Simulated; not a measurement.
`C#C[SiH2][GeH3]` + `BO` → `BO[SiH2]C#C` + GeH₄ at 298.15 K and 1 bar (cleavage of the Si–Ge bond).

Program: an electronic-structure code. Geometries: PBE0-D4/def2-TZVP. ΔE: electronic, gas phase. CBS: MP2 limit from def2 TZ/QZ plus the TZ coupled-cluster correction, frozen cores. This one scheme is used for every species. For Ge outer-core shells are correlated without core-valence functions, which leaves a few kJ/mol of doubt a bond. Scalar relativity is left out up to krypton. Each species was taken in one conformer, which may not be the lowest.

| species | CCSD(T)/CBS energy (Eh) | H − E (kJ/mol) | S (J/(mol·K)) |
| --- | --- | --- | --- |
| `C#C[SiH2][GeH3]` | -2444.83967 | 177.4 | 353.4 |
| `BO` | -101.80414 | 103.5 | 230.4 |
| `BO[SiH2]C#C` | -468.17507 | 185.0 | 344.3 |
| GeH₄ | -2078.49493 | 88.5 | 217.3 |

H − E and S are ideal-gas, rigid-rotor, harmonic terms from PBE0-D4/def2-TZVP, for one conformer and one mirror image of each species. 1 Eh = 2625.50 kJ/mol, R = 8.31446 J/(mol·K).

Problem. By hand: ΔE, ΔH, ΔS and ΔG.

Solution. ΔE = (-468.17507) + (-2078.49493) − (-2444.83967) − (-101.80414) = -0.02619 Eh = -68.8 kJ/mol. Δ(H − E) = 185.0 + 88.5 − 177.4 − 103.5 = -7.4, so ΔH = -76.2 kJ/mol. ΔS = 344.3 + 217.3 − 353.4 − 230.4 = -22.2 J/(mol·K). ΔG = -76.2 − 298.15 × (-22.2)/1000 = -69.6 kJ/mol.

Problem. By hand: the equilibrium constant, and the temperature at which ΔG would vanish if ΔH and ΔS stayed fixed.

Solution. log₁₀ K = −ΔG/(RT ln 10) = 12.2. ΔG = 0 at ΔH/ΔS = 3432 K, far beyond where these terms or the molecules hold.

ΔH outweighs TΔS. A doubt of 5 kJ/mol in ΔE shifts log₁₀ K by 0.9 here. Other conformers and mirror images would add mixing entropy, several J/(mol·K) or more a flexible species. Modes under 60 cm⁻¹, often nearly free rotors, make the harmonic entropy too high. These are equilibria of isolated gas molecules and say nothing of rates. Largest T1 diagnostic: 0.014 (customary marks: 0.02 for closed shells, 0.045 for open ones).

Wall-clock times of runs on species here (5 to 10 atoms): PBE0-D4/def2-TZVP relaxation (4 runs), 2.5 to 28 s each; PBE0-D4/def2-TZVP vibrational analysis (4 runs), 13 s to 2.5 min each. They ran on 2 to 4 threads of Arm Neoverse N1 or Intel Xeon Platinum 8488C (where recorded). Some hosts were shared, so the times are rough. The program was a development build.
